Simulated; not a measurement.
Cl₃Ti, charge +1, singlet, at a GFN2-xTB geometry (such geometries of metal compounds can be far from the true shape) (the multiplicity is a formal guess).

The program was given this input:
Input:
```yaml
crystal:
  periodic: [false, false, false]
  atoms:
    - {symbol: Ti, position_ang: [0.10914501, 0.56295754, 0.36036279]}
    - {symbol: Cl, position_ang: [1.80190768, -0.38074871, -0.50003049]}
    - {symbol: Cl, position_ang: [-0.78707573, -1.07398983, 1.36708778]}
    - {symbol: Cl, position_ang: [-1.15607844, 0.72620526, -1.33340913]}
basis:
  gaussian:
    orbitals: STO-3G
hamiltonian:
  xc: {name: SVWN5}
total_charge: 1
```

**Question.** What number of basis functions does SVWN5/STO-3G give?

**Answer.** 45

**Question.** Give the total energy at the level SVWN5/STO-3G.

**Answer.** -2199.6125 Eh
